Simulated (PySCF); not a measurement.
29Si chemical shifts

All values are calculated (PySCF 2.14.0 with density-fitted response routines): PBE0/pcSseg-1 with gauge-including orbitals, GFN2-xTB geometry. Single conformer, non-relativistic, rapidly exchanging positions averaged, gas phase.

Shieldings were converted by a linear fit to measured shifts: 29Si: δ = 279.94 − 0.822σ (rms 8.9 ppm, 72 shifts, 25.8 ppm with the 6 outliers that the fit left out vs TMS, solution or neat liquid). A few per cent of atoms miss by over 2 rms, more outside the fitted compound classes.

Q: Give the 29Si shifts of `C=C[C@@H]1CCO[Si@@H](N)O1`, `CC(C)(C)[Si@H](Cl)S[SiH3]`, `CO[Si@H](C)C([SiH3])[SiH3]`, `CO[SiH](C#CCN)OC`.

A: 
```
                                                   compound                                        environment  δ (ppm)
                                  C=C[C@@H]1CCO[Si@@H](N)O1  silicon bonded to N, 2 O, H, in a 6-membered ring    -43.6
[CH3:1][C:2]([CH3:3])([CH3:4])[Si@H:5]([Cl:6])[S:7][SiH3:8]                 Si5: silicon bonded to C, Cl, S, H     12.8
[CH3:1][C:2]([CH3:3])([CH3:4])[Si@H:5]([Cl:6])[S:7][SiH3:8]                      Si8: silicon bonded to S, 3 H    -55.9
      [CH3:1][O:2][Si@H:3]([CH3:4])[CH:5]([SiH3:6])[SiH3:7]                   Si3: silicon bonded to 2 C, O, H     -6.9
      [CH3:1][O:2][Si@H:3]([CH3:4])[CH:5]([SiH3:6])[SiH3:7]                      Si7: silicon bonded to C, 3 H    -67.8
      [CH3:1][O:2][Si@H:3]([CH3:4])[CH:5]([SiH3:6])[SiH3:7]                      Si6: silicon bonded to C, 3 H    -69.1
                                           CO[SiH](C#CCN)OC                        silicon bonded to C, 2 O, H    -54.1
```

Q: Match the shifts -21.0, -37.8, -47.1, -77.0 ppm to `CO/C(=C/[SiH3])CC(N)=O`, `CO[SiH2]C(=O)NC1CC1`, `C=CO[SiH2]CC(=O)NC`, `CCC[SiH](O)O`.

A: -21.0: CCC[SiH](O)O (silicon bonded to C, 2 O, H); -37.8: C=CO[SiH2]CC(=O)NC (silicon bonded to C, O, 2 H); -47.1: CO[SiH2]C(=O)NC1CC1 (silicon bonded to C, O, 2 H); -77.0: CO/C(=C/[SiH3])CC(N)=O (silicon bonded to C, 3 H).

Cost: 8 timed runs behind this (PBE0/pcSseg-1 NMR shielding; inputs of 16 to 21 atoms) took 24 s to 1.9 min of wall time each (median 74 s), on one thread of various Arm Neoverse and Intel Xeon processors. The hosts were shared with other jobs, which can slow a run.
